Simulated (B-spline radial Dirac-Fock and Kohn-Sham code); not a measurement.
Scattering functions of Ac⁸⁵⁺

System: the Ac⁸⁵⁺ ion, [He] 2s2.

Method: Dirac-Fock orbitals of the configuration average with a finite nucleus. Computed with a radial B-spline solver. f₀ is the Fourier transform of the spherical electron density, S the Waller-Hartree incoherent function, and s = sin θ/λ. The electron scattering factor follows from the Mott-Bethe formula f_e = 0.023934 Å⁻¹·(Z − f₀)/s².

| s (Å⁻¹) | f₀ | S | f_e (Å) |
| --- | --- | --- | --- |
| 0 | 4.000 | 0.000 | – |
| 0.05 | 4.000 | 0.000 | 813.757 |
| 0.1 | 3.999 | 0.001 | 203.440 |
| 0.15 | 3.999 | 0.003 | 90.419 |
| 0.2 | 3.998 | 0.005 | 50.861 |
| 0.25 | 3.996 | 0.008 | 32.552 |
| 0.3 | 3.994 | 0.011 | 22.606 |
| 0.35 | 3.992 | 0.015 | 16.609 |
| 0.4 | 3.990 | 0.020 | 12.716 |
| 0.45 | 3.987 | 0.025 | 10.048 |
| 0.5 | 3.984 | 0.031 | 8.139 |
| 0.6 | 3.978 | 0.044 | 5.653 |
| 0.7 | 3.970 | 0.060 | 4.153 |
| 0.8 | 3.961 | 0.078 | 3.180 |
| 0.9 | 3.950 | 0.099 | 2.513 |
| 1 | 3.939 | 0.121 | 2.036 |
| 1.1 | 3.926 | 0.146 | 1.683 |
| 1.2 | 3.912 | 0.172 | 1.414 |
| 1.4 | 3.881 | 0.231 | 1.039 |
| 1.6 | 3.846 | 0.297 | 0.796 |
| 1.8 | 3.807 | 0.369 | 0.629 |
| 2 | 3.765 | 0.446 | 0.510 |
| 2.5 | 3.644 | 0.657 | 0.327 |
| 3 | 3.505 | 0.882 | 0.227 |
| 3.5 | 3.355 | 1.109 | 0.167 |
| 4 | 3.197 | 1.327 | 0.128 |
| 5 | 2.877 | 1.708 | 0.082 |
| 6 | 2.573 | 1.999 | 0.057 |

f₀ starts at the number of electrons, 4. The sum of ⟨r²⟩ over the electrons is 0.008445 bohr². For an ion f_e diverges as s goes to zero, because of the net charge.
